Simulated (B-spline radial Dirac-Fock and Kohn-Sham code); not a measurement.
**Photoelectron lines of Fr⁶⁺ at 6570 eV**

System: the Fr⁶⁺ ion in the configuration 1s2 2s2 2p6 3s2 3p6 3d10 4s2 4p6 4d10 4f14 5s2 5p6 5d10 6s2 6p1.

Input file task.json (cfg lists n, l and occupation; rrms is the nuclear radius in fm):

```json
{"items": [{
  "Z": 87,
  "q": 6,
  "cfg": [[1, 0, 2], [2, 0, 2], [2, 1, 6], [3, 0, 2], [3, 1, 6], [3, 2, 10], [4, 0, 2], [4, 1, 6], [4, 2, 10], [4, 3, 14], [5, 0, 2], [5, 1, 6], [5, 2, 10], [6, 0, 2], [6, 1, 1]],
  "A": 223,
  "rrms": 5.6951,
  "do": ["binding", "quiet", "photo", "scan"],
  "hv": [48.7, 57.5, 62.2, 98.3, 118.0, 257.0, 297.0, 322.0, 543.0, 657.0, 782.0, 925.0, 1210.0, 1580.0, 1770.0, 3200.0, 3230.0, 6570.0, 7530.0, 12200.0, 22800.0, 37900.0, 118000.0]
}]}
```

Launch: `python xray_run.py task.json out`

These are calculated numbers from a radial B-spline solver; the model is independent-particle photoionisation in a Dirac-Hartree-Slater potential with a Latter tail, all multipoles, thresholds from Dirac-Fock ΔSCF. The asymmetry parameter β is from the dipole term alone. Kinetic energies are from the vacuum level. Open shells are spread statistically over j, without multiplet splitting.

| subshell | electrons | binding (eV) | kinetic (eV) | σ (kb) | β |
| --- | --- | --- | --- | --- | --- |
| M1 (3s) | 2 | 4733.0 | 1837.0 | 9.69 | 1.84 |
| M2 (3p1/2) | 2 | 4400.6 | 2169.4 | 14.4 | 1.50 |
| M3 (3p3/2) | 4 | 3741.9 | 2828.1 | 30.2 | 1.58 |
| M4 (3d3/2) | 4 | 3210.4 | 3359.6 | 29.7 | 1.27 |
| M5 (3d5/2) | 6 | 3075.2 | 3494.8 | ? | ? |
| N1 (4s) | 2 | 1234.7 | 5335.3 | 3.07 | 1.87 |
| N2 (4p1/2) | 2 | 1087.2 | 5482.8 | 3.93 | 1.68 |
| N3 (4p3/2) | 4 | 919.2 | 5650.8 | 7.54 | 1.75 |
| N4 (4d3/2) | 4 | 681.3 | 5888.7 | 5.73 | 1.40 |
| N5 (4d5/2) | 6 | 650.0 | 5920.0 | 7.55 | 1.29 |
| N6 (4f5/2) | 6 | 336.6 | 6233.4 | 1.31 | 0.92 |
| N7 (4f7/2) | 8 | 329.2 | 6240.8 | 1.60 | 0.88 |
| O1 (5s) | 2 | 313.6 | 6256.4 | 0.768 | 1.87 |
| O2 (5p1/2) | 2 | 257.2 | 6312.8 | 0.886 | 1.70 |
| O3 (5p3/2) | 4 | 221.4 | 6348.6 | 1.64 | 1.77 |
| O4 (5d3/2) | 4 | 136.7 | 6433.3 | 0.961 | 1.41 |
| O5 (5d5/2) | 6 | 131.7 | 6438.3 | 1.25 | 1.29 |
| P1 (6s) | 2 | 93.86 | 6476.1 | 0.168 | 1.88 |
| P2 (6p1/2) | 0.33 | 79.68 | 6490.3 | 0.0293 | 1.70 |
| P3 (6p3/2) | 0.67 | 72.86 | 6497.1 | 0.0545 | 1.77 |

**Question.** What are σ and β for M5 (3d5/2)?

**Answer.** σ = 39.3 kb, the largest of all subshells and 25 % of the total, and β = 1.24.

Run: 8.8 s of CPU time on 1 thread of Neoverse-N1 (shared host), peak memory 0.45 GiB.
